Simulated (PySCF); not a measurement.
## Computed structure and properties of At(CH3)2(OH)

System: At(CH3)2(OH) (singlet); start: template (Cs). Method: PySCF 2.14.0, RKS r2SCAN, At def2-SVP with ECP60, C def2-SVP, H def2-SVP, O def2-SVP; non-relativistic Hamiltonian with scalar-relativistic core potentials where named; density fitting; no spin-orbit coupling.

Input of the relaxation:

```python
mol = gto.M(atom='''
At    -0.00050    -0.00086     0.13365
C      2.05264    -0.00074    -0.61395
H      2.04238    -0.00071    -1.70385
H      2.56973     0.88928    -0.25545
H      2.56983    -0.89071    -0.25545
C     -1.02718     1.77715    -0.61394
H     -1.02203     1.76828    -1.70384
H     -2.05651     1.77994    -0.25544
H     -0.51505     2.67003    -0.25544
O     -0.90170    -1.56201    -0.52275
H     -1.38437    -2.39813    -0.50175''',
    basis={'At': 'def2-SVP', 'C': 'def2-SVP', 'H': 'def2-SVP', 'O': 'def2-SVP'},
    ecp={'At': 'def2-SVP'},
    charge=0, spin=0)
mf = dft.RKS(mol, xc='R2SCAN')
mf.grids.atom_grid = (50, 194)
mf = mf.density_fit()  # fitting sets: At def2-universal-JKFIT, C def2-universal-JKFIT, H def2-universal-JKFIT, O def2-universal-JKFIT
mf.conv_tol = 1e-08; mf.max_cycle = 55
mf.kernel(dm0)  # dm0: converged density of the start geometry
# quasi-Newton relaxation in Cartesian coordinates to a largest gradient under 0.00045 Eh/bohr, steps kept in the point group
```

Run from Python with OMP_NUM_THREADS=2; the lines above give its settings. Where DIIS fails, smearing, a level shift and second-order steps follow.
It took 2.9 min on 2 threads of Arm Neoverse V2, on a shared host, from the converged density of the start.

Course of the relaxation:

| step | energy above end (eV) | largest force component within the symmetry (eV/Å) |
| --- | --- | --- |
| 0 | 4.1222 | 8.326 |
| 1 | 2.0741 | 1.863 |
| 2 | 1.3703 | 1.722 |
| 3 | 0.8766 | 1.062 |
| 4 | 0.6473 | 1.191 |
| 5 | 0.5223 | 0.751 |
| 6 | 0.4035 | 0.996 |
| 7 | 0.2666 | 0.599 |
| 26 | 0.0000 | 0.053 |
| 27 | 0.0001 | 0.046 |
| 28 | 0.0002 | 0.047 |
| 29 | 0.0003 | 0.033 |
| 30 | 0.0000 | 0.038 |
| 31 | 0.0000 | 0.020 |
(The steps between are left out.)

Relaxed geometry (Cs):

```xyz
11

At   -0.2712   -0.4698   -0.5946
C     1.9967    0.2588   -0.7225
H     2.0925    0.8776   -1.6233
H     2.2200    0.8113    0.1975
H     2.5914   -0.6603   -0.7992
C    -0.7745    1.8585   -0.7225
H    -0.2865    2.2509   -1.6233
H    -1.8678    1.9138   -0.7992
H    -0.4077    2.3282    0.1975
O    -1.4138   -2.4491   -0.4945
H    -1.5520   -2.6885    0.4358
```

| contact | Å |
| --- | --- |
| At1–C2 (CH3) | 2.385 |
| At1–C6 (CH3) | 2.386 |
| At1–O10 (OH) | 2.288 |

On the finer grid (75, 302):

The HOMO is -5.03 eV and the LUMO is -2.59 eV. The dipole about the centre of mass is 3.65 D and the set of Mulliken populations of At1 outside the core potential is s 4.01, p 10.21, d 10.21. The D3(BJ) dispersion energy (not in the energies) is -0.060 eV.

```
atom  Mulliken (e)  Löwdin (e)  spin (e)
 At1          0.56        0.69      0.00
  C2         -0.36       -0.23      0.00
  H3          0.09        0.03      0.00
  H4          0.09        0.03      0.00
  H5          0.09        0.03      0.00
  C6         -0.36       -0.23      0.00
  H7          0.09        0.03      0.00
  H8          0.09        0.03      0.00
  H9          0.09        0.03      0.00
 O10         -0.56       -0.44      0.00
 H11          0.16        0.03      0.00
```

No frequency check is given for this geometry.

Taking off one CH3 (charge -1, singlet; the rest: singlet) in vacuum, both parts rigid, costs 10.69 eV; the small basis without counterpoise inflates it. Most of it is the attraction of opposite charges; other ways to part are cheaper, and one spin state was tried for the rest.

Rigid scan of CH3 along the line from its metal:

(distance to C2 (Å), energy (eV)): (2.09, 0.552), (2.19, 0.211), (2.29, 0.046), (2.39, 0.000), (2.49, 0.034), (2.59, 0.121), (2.79, 0.381), (3.09, 0.835), (3.49, 1.383), (3.99, 1.884)

Taking off one OH (charge -1, singlet; the rest: singlet) in vacuum, both parts rigid, costs 8.18 eV; the small basis without counterpoise inflates it. Most of it is the attraction of opposite charges; other ways to part are cheaper, and one spin state was tried for the rest.

Rigid scan of OH along the line from its metal:

```tsv
distance to O10 (Å)	energy (eV)
1.99	0.747
2.09	0.284
2.19	0.061
2.29	0.000
2.39	0.044
2.49	0.157
2.69	0.485
2.99	1.039
3.39	1.679
3.89	2.241
```

One start shape was tried, so this needn't be the lowest isomer.
